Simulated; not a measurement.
Input:

Input:
```yaml
crystal:
  periodic: [false, false, false]
  atoms:
    - {symbol: O, position_ang: [0.84597041, -0.68243539, -0.03783429]}
    - {symbol: N, position_ang: [0.21645173, 0.40634314, -0.02885563]}
    - {symbol: O, position_ang: [-1.03536567, 0.32688515, 0.06308297]}
basis:
  gaussian:
    orbitals: aug-cc-pVDZ
total_charge: -1
magnetization: {spin_polarized: false}
correlation: {method: ccsd_t, electrons: outside_noble_gas}
output: {forces: true}
```

**Question.** Predict the final energy.

**Answer.** -204.73148 Eh (CCSD(T)/aug-cc-pVDZ). The basis has 69 functions.
